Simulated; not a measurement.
## Cost against result

Saddle point of C$_{2}$H$_{9}$AlO, singlet (C₂H₇AlO ([CH3][Al]([CH3])[OH]) + H₂ → CH₅AlO ([CH3][AlH][OH]) + CH₄; bonds formed: Al1–H6, C2–H5; bonds broken: Al1–C2, H5–H6), PBE0-D4/def2-TZVP structure:

```xyz
13
angstrom
Al 0.2229 -0.5108 0.2528
C 0.5268 1.5078 -0.3413
C -1.5393 -1.1302 -0.2584
O 1.6103 -1.4729 0.0514
H 0.3775 0.9523 1.0302
H 0.2111 0.2793 1.8276
H -0.4082 2.0266 -0.5577
H 0.9494 1.1461 -1.2904
H 1.2539 2.2272 0.0438
H -1.7461 -2.1248 0.1439
H -2.3194 -0.4538 0.1010
H -1.6302 -1.1934 -1.3467
H 2.4908 -1.2533 0.3441
```

Barriers are electronic and count from the start structure reached by relaxing down the imaginary mode.

Computed with an electronic-structure code (basis: as named in each row); correlated methods freeze the cores. B3LYP uses VWN-RPA correlation. Extrapolation: Hartree–Fock as exp(−7.88 √X), correlation as X^−2.97.

Times are rough, for one single point on 3 threads of a shared host (Intel Xeon).

The estimate by CCSD(T) at an estimated basis limit (MP2 extrapolated from triple and quadruple zeta, plus CCSD(T) − MP2 in triple zeta) is 136.4 kJ/mol.

```json
{"method": "HF", "basis": "STO-3G", "time (s)": "under 1", "barrier (kJ/mol)": "323.9", "method less estimate": "187.5"}
{"method": "PBE-D4", "basis": "STO-3G", "time (s)": "under 1", "barrier (kJ/mol)": "211.4", "method less estimate": "75.0"}
{"method": "SPW92", "basis": "def2-SVP", "time (s)": "1", "barrier (kJ/mol)": "74.9", "method less estimate": "-61.5"}
{"method": "B3LYP-D4", "basis": "6-31G", "time (s)": "2", "barrier (kJ/mol)": "166.2", "method less estimate": "29.8"}
{"method": "PBE-D4", "basis": "def2-SVP", "time (s)": "2", "barrier (kJ/mol)": "100.9", "method less estimate": "-35.5"}
{"method": "SPW92", "basis": "def2-TZVPP", "time (s)": "2", "barrier (kJ/mol)": "80.8", "method less estimate": "-55.6"}
{"method": "PBE0-D4", "basis": "def2-SVP", "time (s)": "2", "barrier (kJ/mol)": "111.0", "method less estimate": "-25.3"}
{"method": "BLYP-D4", "basis": "def2-TZVPP", "time (s)": "3", "barrier (kJ/mol)": "123.7", "method less estimate": "-12.7"}
{"method": "PBE-D4", "basis": "def2-TZVPP", "time (s)": "3", "barrier (kJ/mol)": "107.6", "method less estimate": "-28.8"}
{"method": "BHLYP-D4", "basis": "def2-TZVPP", "time (s)": "3", "barrier (kJ/mol)": "140.6", "method less estimate": "4.2"}
{"method": "B3LYP-D4", "basis": "def2-TZVPP", "time (s)": "4", "barrier (kJ/mol)": "128.9", "method less estimate": "-7.5"}
{"method": "PBE0-D4", "basis": "def2-TZVPP", "time (s)": "4", "barrier (kJ/mol)": "116.2", "method less estimate": "-20.2"}
{"method": "CAM-B3LYP-D4", "basis": "def2-TZVPP", "time (s)": "4", "barrier (kJ/mol)": "131.4", "method less estimate": "-5.0"}
{"method": "r2SCAN-D4", "basis": "def2-TZVPP", "time (s)": "4", "barrier (kJ/mol)": "111.2", "method less estimate": "-25.2"}
{"method": "r2SCAN0-D4", "basis": "def2-TZVPP", "time (s)": "5", "barrier (kJ/mol)": "119.6", "method less estimate": "-16.8"}
{"method": "wB97M-V", "basis": "def2-SVP", "time (s)": "6", "barrier (kJ/mol)": "125.5", "method less estimate": "-10.9"}
{"method": "B2PLYP", "basis": "def2-TZVPP", "time (s)": "9", "barrier (kJ/mol)": "134.9", "method less estimate": "-1.5"}
{"method": "CCSD(T)", "basis": "def2-SVP", "time (s)": "9", "barrier (kJ/mol)": "137.0", "method less estimate": "0.6"}
{"method": "wB97X-V", "basis": "def2-TZVPP", "time (s)": "9", "barrier (kJ/mol)": "133.8", "method less estimate": "-2.5"}
{"method": "B97M-V", "basis": "def2-TZVPP", "time (s)": "10", "barrier (kJ/mol)": "114.3", "method less estimate": "-22.1"}
{"method": "PBE-QIDH", "basis": "def2-TZVPP", "time (s)": "10", "barrier (kJ/mol)": "128.1", "method less estimate": "-8.3"}
{"method": "wB97M-V", "basis": "def2-TZVPP", "time (s)": "11", "barrier (kJ/mol)": "135.0", "method less estimate": "-1.4"}
{"method": "RPA on PBE", "basis": "def2-TZVPP", "time (s)": "17", "barrier (kJ/mol)": "137.5", "method less estimate": "1.1"}
{"method": "MP2", "basis": "def2-QZVPP", "time (s)": "49", "barrier (kJ/mol)": "136.8", "method less estimate": "0.5"}
{"method": "CCSD(T)", "basis": "def2-TZVPP", "time (s)": "200", "barrier (kJ/mol)": "137.8", "method less estimate": "1.4"}
```

All methods are single points on the PBE0-D4 structures.

No T1 diagnostic of these runs exceeds 0.011.

Labels in which every atom is bracketed show which atoms are joined, not bond orders.
